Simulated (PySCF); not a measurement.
## A survey of $^{33}$S NMR shifts

Calculated, not measured (PySCF 2.14.0 with density-fitted response routines): GFN2-xTB structure, PBE0/pcSseg-1 with gauge-including orbitals. Rapidly exchanging positions averaged, a single conformation, non-relativistic Hamiltonian, in vacuum.

Shieldings were converted by a linear fit to measured shifts: $^{33}$S: δ = 158.28 − 0.937σ (rms 33.3 ppm, 20 shifts vs sulfate, solution or neat liquid). A few per cent of atoms miss by over 2 rms, more outside the fitted compound classes.

Problem. Give the $^{33}$S shifts of `C=C[C@@H]1[C@H](OC)C[P@H]1=S`.

Solution. 
```
                    compound         environment  δ (ppm)
C=C[C@@H]1[C@H](OC)C[P@H]1=S  sulfur bonded to P     -496
```

Problem. Order these by $^{33}$S shift, lowest first.
A. CC(=O)P1CCSCC1
B. C=C1C[C@@H](SC(F)(F)F)[C@@H]1F
C. CO[C@@]12C=C[C@@H](CC1)[C@@H]2S
D. COC1=CC[P@@](C)(=S)C1
E. Cc1cnsc1

Solution. D (-515 ppm, sulfur bonded to P), C (-439 ppm, thiol sulfur), A (-289 ppm, sulfide sulfur), B (-171 ppm, sulfide sulfur), E (50 ppm, aromatic ring sulfur).

Run times: 6 timed runs behind this (PBE0/pcSseg-1 NMR shielding; inputs of 11 to 22 atoms) took 14 s to 2.4 min of wall time each (median 59 s), on one thread of Arm Neoverse V1 or Intel Xeon 6975P-C (where recorded). Some hosts were shared with other jobs, which can slow a run.
